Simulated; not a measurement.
All-electron atom: the tungsten ion W2+ in [Xe] 4f14 5d4. Calculated with a radial shooting solver on a logarithmic mesh with Libxc functionals: scalar-relativistic Kohn-Sham, PBE, spin-polarised, spherical densities, point nucleus; open shells are filled with parallel spins first (spin-orbit coupling, left out, can overturn this in heavy ions).

Local quantities along the radius. ELF = 1/(1 + alpha^2) is the electron localisation function; alpha = (tau - tau_W)/tau_unif compares the Pauli kinetic energy density with that of the uniform gas (summed over spins); -r V(r) is the screened charge that the Kohn-Sham potential of spin up presents (atomic units); r v_xc is r times the local exchange-correlation potential of spin up (hartree bohr); 4 pi r^2 rho is in e/bohr. tau is taken from the large components.

| r (bohr) | ELF | alpha | -r V(r) | r v_xc | 4 pi r^2 rho |
|---|---|---|---|---|---|
| 0.0009058 | 0.999 | 0.02281 | 73.64 | -0.1294 | 6.636 |
| 0.001218 | 0.999 | 0.02414 | 73.49 | -0.1454 | 10.42 |
| 0.001624 | 0.999 | 0.02631 | 73.30 | -0.1677 | 15.92 |
| 0.002166 | 0.999 | 0.02980 | 73.04 | -0.1972 | 23.82 |
| 0.002913 | 0.999 | 0.03562 | 72.69 | -0.2355 | 35.06 |
| 0.003885 | 0.998 | 0.04508 | 72.25 | -0.2802 | 49.22 |
| 0.005181 | 0.996 | 0.06166 | 71.66 | -0.3313 | 65.86 |
| 0.006966 | 0.991 | 0.09413 | 70.87 | -0.3875 | 83.23 |
| 0.009291 | 0.975 | 0.1601 | 69.87 | -0.4407 | 96.34 |
| 0.01239 | 0.913 | 0.3096 | 68.61 | -0.4854 | 101.3 |
| 0.01666 | 0.693 | 0.6652 | 66.96 | -0.5171 | 96.81 |
| 0.02222 | 0.396 | 1.234 | 64.95 | -0.5373 | 90.13 |
| 0.02988 | 0.353 | 1.353 | 62.41 | -0.5880 | 95.02 |
| 0.03985 | 0.578 | 0.8552 | 59.46 | -0.7255 | 116.5 |
| 0.05315 | 0.740 | 0.5930 | 55.91 | -0.8558 | 135.5 |
| 0.07145 | 0.625 | 0.7740 | 51.61 | -0.9043 | 126.0 |
| 0.0953 | 0.356 | 1.344 | 46.80 | -0.8964 | 105.7 |
| 0.1271 | 0.497 | 1.007 | 41.55 | -1.051 | 114.3 |
| 0.1709 | 0.724 | 0.6178 | 35.75 | -1.226 | 122.3 |
| 0.2279 | 0.486 | 1.028 | 29.85 | -1.154 | 85.22 |
| 0.304 | 0.295 | 1.546 | 23.92 | -1.112 | 63.73 |
| 0.4087 | 0.673 | 0.6966 | 18.17 | -1.412 | 76.04 |
| 0.5451 | 0.655 | 0.7265 | 13.20 | -1.420 | 59.15 |
| 0.7271 | 0.375 | 1.291 | 9.364 | -1.214 | 30.22 |
| 0.9775 | 0.432 | 1.146 | 6.623 | -1.181 | 17.83 |
| 1.304 | 0.622 | 0.7789 | 4.841 | -1.207 | 11.35 |
| 1.739 | 0.510 | 0.9797 | 3.716 | -1.087 | 5.266 |
| 2.338 | 0.279 | 1.609 | 3.050 | -0.8680 | 1.785 |
| 3.118 | 0.105 | 2.927 | 2.648 | -0.6109 | 0.4762 |
| 4.159 | 0.017 | 7.555 | 2.491 | -0.4864 | 0.07948 |
| 5.592 | 0.001 | 36.84 | 2.287 | -0.2866 | 0.005381 |

On this mesh the ELF has minima near r = 0.026, 0.095, 0.26, 0.85 bohr, which separate the shells, and maxima near 0.053 (0.74), 0.17 (0.72), 0.47 (0.71), 1.3 (0.62).

Run time: the run behind this took 0.29 s of wall time on one thread of Arm Neoverse V2. The host was shared with other jobs.
